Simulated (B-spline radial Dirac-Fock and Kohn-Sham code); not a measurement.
**Dipole and non-dipole photoemission parameters of Lv 6s**

System: the free livermorium atom, configuration [Rn] 5f14 6d10 7s2 7p4 (predicted ground configuration); threshold 198.6 eV (orbital energy of the model). Model: Dirac-Hartree-Slater photoionisation with a Latter tail; cross sections with all multipoles, angular parameters from the dipole term and its interference with E2. Program: an atomic code on a B-spline grid.

```csv
hν (eV),σ (kb),β,γ
300,88.1,-0.431,0.038
504,29.2,-0.560,-0.055
516,27.9,-0.555,-0.052
738,14.3,-0.420,0.060
800,12.4,-0.379,0.098
1000,8.45,-0.238,0.223
1200,6.24,-0.097,0.353
1320,5.32,-0.022,0.428
1486.9,4.37,0.067,0.521
1720,3.43,0.171,0.630
1740,3.37,0.179,0.638
2580,1.78,0.460,0.906
2590,1.77,0.462,0.909
2610,1.75,0.468,0.913
2630,?,?,?
3590,1.04,0.669,1.070
4760,0.650,0.820,1.122
6160,0.425,0.946,1.096
7110,0.335,1.012,1.055
9251.7,0.216,1.122,0.919
15000,0.0926,1.280,0.496
```

Task: Give the values at 2630 eV.

Result: σ = 1.72 kb, β = 0.473, γ = 0.918.

Values without a named source are computed, but for edge energies of neutral atoms, which are taken from tables.
